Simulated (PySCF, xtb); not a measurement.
C3H9NSi, SMILES [SiH3][C@H]1CCN1.

GFN2-xTB run with xtb at its own geometry gives an orbital gap of 4.57 eV and a dipole moment of 1.24 D.

The structure is a stationary point at PBE0-D3(BJ)/def2-SVP. The structure was generated by enumeration; whether it is a known compound was not checked.

Q: What does ωB97X/def2-TZVP run with PySCF give? (Estimate from the structure and the level; the computed values follow.)

A: gap 11.56 eV (levels -8.86 and 2.70 eV), dipole 1.82 D.
